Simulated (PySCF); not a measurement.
hexachlorodisilane (Cl6Si2), SMILES Cl[Si](Cl)(Cl)[Si](Cl)(Cl)Cl. Heavy atoms are numbered as in [Cl:1][Si:2]([Cl:3])([Cl:4])[Si:5]([Cl:6])([Cl:7])[Cl:8].

Geometry optimised at PBE0-D3(BJ)/def2-SVP. The values are those of a single conformer.

Level of theory: PySCF with B3LYP/def2-TZVP.

Atomic charges (e), one atom of each kind:

```json
[
 {"atom": "Cl1", "meta-Löwdin": "-0.25", "Mulliken": "(withheld)", "IAO": "-0.28", "Löwdin": "0.28"},
 {"atom": "Si2", "meta-Löwdin": "0.76", "Mulliken": "(withheld)", "IAO": "0.84", "Löwdin": "-0.84"}
]
```

Problem. Some entries are withheld; supply them. (An estimate is asked for; the answer gives what the named calculation found.)

Solution. 
- Cl1, Mulliken: -0.18
- Si2, Mulliken: 0.55

Computed Mayer and Wiberg (Löwdin basis) orders of the bonds:
```
bond     Mayer  Wiberg
-------  -----  ------
Cl1–Si2   1.19    1.87
Si2–Cl3   1.19    1.87
Si2–Cl4   1.19    1.87
Si2–Si5   0.85    1.01
Si5–Cl6   1.19    1.87
Si5–Cl7   1.19    1.87
Si5–Cl8   1.19    1.87
```
